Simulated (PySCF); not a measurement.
Spectrum to structure. The calculation used TDDFT CAM-B3LYP/def2-SVPD, vertical, gas phase, core orbitals frozen in the response (PySCF). Geometries: GFN2-xTB, one conformer each.

| state | ν̃ (cm⁻¹) | f | main configurations (H = HOMO, L = LUMO) |
| --- | --- | --- | --- |
| S1 | 26140 | 0.0007 | H→L (96%) |
| S2 | 52380 | 0.027 | H→L+2 (85%) |
| S3 | 55560 | 0.0028 | H→L+1 (32%), H→L+3 (29%), H→L+4 (21%) |
| S4 | 56970 | 0.047 | H-1→L (76%) |
| S5 | 59260 | 0.131 | H→L+1 (34%), H→L+7 (26%), H-1→L (12%) |
| S6 | 60350 | 0.043 | H→L+4 (42%), H→L+3 (37%), H→L+8 (10%) |
| S7 | 62170 | 0.0018 | H-2→L (34%), H→L+6 (21%), H→L+7 (16%) |
| S8 | 62630 | 0.084 | H-2→L (33%), H→L+6 (19%), H→L+7 (11%) |

Orbital energies (eV): HOMO-3 -11.34, HOMO-2 -11.09, HOMO-1 -10.18, HOMO -8.30, LUMO -0.21, LUMO+1 1.19, LUMO+2 1.33.

Problem. Which candidate is it? All have the formula C4H10OSi.
A. `CO[SiH]1CCC1`
B. `CCC(=O)C[SiH3]`
C. `C(=O)[SiH2]CCC`

Solution. C. Its S1, at 3.24 eV, is the lowest among the candidates; the nearest of the others has S1 at 4.54 eV. S1 is HOMO→LUMO (96%). Löwdin shares by element: HOMO oxygen 51%, carbon 21% or more, silicon 12%, hydrogen 10% or more; LUMO carbon 38% or more, oxygen 34%, silicon 11%, hydrogen 7% or more. At the same level the other candidates give, for their lowest levels:
- `CCC(=O)C[SiH3]`: 4.54 eV (f 0.002); 6.85 eV (f 0.017); 7.63 eV (f 0.054); 7.80 eV (f 0.038); 7.84 eV (f 0.096); T1 4.01 eV; HOMO -8.70, LUMO 0.57 eV
- `CO[SiH]1CCC1`: 6.86 eV (f 0.026); 7.29 eV (f 0.020); 7.43 eV (f 0.016); 7.54 eV (f 0.073); 7.74 eV (f 0.011); T1 6.44 eV; HOMO -8.81, LUMO 1.17 eV

The values belong to the conformer `[CH3:1][CH2:2][CH2:3][SiH2:4][CH:5]=[O:6]`: C1–C2–C3–Si4 -63°, C2–C3–Si4–C5 -170°, C3–Si4–C5–O6 119°.
Triplets come from the Tamm–Dancoff approximation.

Without π bonds the low states are Rydberg-like; a valence basis with one diffuse set may place them up to an eV too high.

Time and hardware: 3 timed runs behind this (TDDFT CAM-B3LYP/def2-SVPD; inputs of 16 atoms) needed 67 to 71 s of wall time each, on one thread of Arm Neoverse N1 or Intel Xeon at 2.7 GHz. The hosts were shared with other jobs.
